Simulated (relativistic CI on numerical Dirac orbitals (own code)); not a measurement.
Charge states of einsteinium

Method of calculation: Dirac-Coulomb-Breit CI, separate exchange-only KLI orbitals for each configuration, a model potential for QED, valence Slater integrals scaled by 0.9 (own radial code, finite nucleus).

Each species is treated in one configuration, given outside its closed core. Radial values are for the open shell of highest l, unscaled and averaged over j; ζ includes the Breit term. Labels give the leading LS character, summed over repeated terms.

```
  Ion      Configuration  Its lowest level  LS weight (%)  ζ (cm⁻¹)  F² (cm⁻¹)  F⁴ (cm⁻¹)  ⟨r⟩ (bohr)  ⟨r²⟩ (bohr²)
Es²⁸⁺           4f14 5d3   J = 3/2 (mixed)             45     57910     157700     109200      0.6612        0.4912
Es²⁹⁺           4f14 5d2              3F_2             73     59110     158800     110100      0.6559        0.4834
Es³⁰⁺            4f14 5d            2D_3/2            100     60310                            0.6507        0.4758
Es³¹⁺               4f14              1S_0            100                                                          
Es³²⁺  4d10 4f14 5s2 5p5           2P°_3/2            100    597900                            0.5912        0.3914
Es³³⁺  4d10 4f14 5s2 5p4              3P_2             68    607000     177800                 0.5877        0.3867
Es³⁴⁺  4d10 4f14 5s2 5p3   J = 3/2 (mixed)             48    616200     178700                 0.5841        0.3822
Es³⁵⁺  4d10 4f14 5s2 5p2              3P_0             69    625500     179600                 0.5806        0.3776
Es³⁶⁺   4d10 4f14 5s2 5p           2P°_1/2            100    634800                            0.5771        0.3732
Es³⁷⁺      4d10 4f14 5s2              1S_0            100                                                          
Es³⁸⁺       4d10 4f14 5s            2S_1/2            100                                      0.5281        0.3111
Es³⁹⁺          4d10 4f14              1S_0            100                                                          
Es⁴⁰⁺          4d10 4f13           2F°_7/2            100     42010                            0.2934       0.09869
Es⁴¹⁺          4d10 4f12              3H_6             94     42920     361300     235700      0.2908       0.09679
Es⁴²⁺          4d10 4f11          4I°_15/2             79     43850     365300     238500      0.2882       0.09496
Es⁴³⁺          4d10 4f10              5I_8             54     44790     369200     241200      0.2857       0.09319
Es⁴⁴⁺           4d10 4f9  J = 15/2 (mixed)             39     45740     373000     243900      0.2832       0.09148
Es⁴⁵⁺           4d10 4f8                 ?              ?         ?          ?          ?           ?             ?
Es⁴⁶⁺           4d10 4f7   J = 7/2 (mixed)             21     47700     380700     249300      0.2784       0.08822
Es⁴⁷⁺           4d10 4f6     J = 0 (mixed)             44     48700     384600     252000      0.2761       0.08667
Es⁴⁸⁺           4d10 4f5   J = 5/2 (mixed)             35     49720     388400     254700      0.2738       0.08517
Es⁴⁹⁺           4d10 4f4     J = 4 (mixed)             40     50750     392200     257300      0.2716       0.08371
Es⁵⁰⁺           4d10 4f3           4I°_9/2             59     51800     395900     260000      0.2694       0.08229
Es⁵¹⁺           4d10 4f2              3H_4             79     52870     399700     262600      0.2672       0.08092
```

Problem. Fill in the row of Es⁴⁵⁺.

Solution. Its lowest level J = 6 (mixed); LS weight (%) 31; ζ (cm⁻¹) 46710; F² (cm⁻¹) 376900; F⁴ (cm⁻¹) 246600; ⟨r⟩ (bohr) 0.2808; ⟨r²⟩ (bohr²) 0.08982.

Run times: 24 timed runs behind this took 0.08 to 0.14 s of wall time each (median 0.11 s), on one thread (processor not recorded).
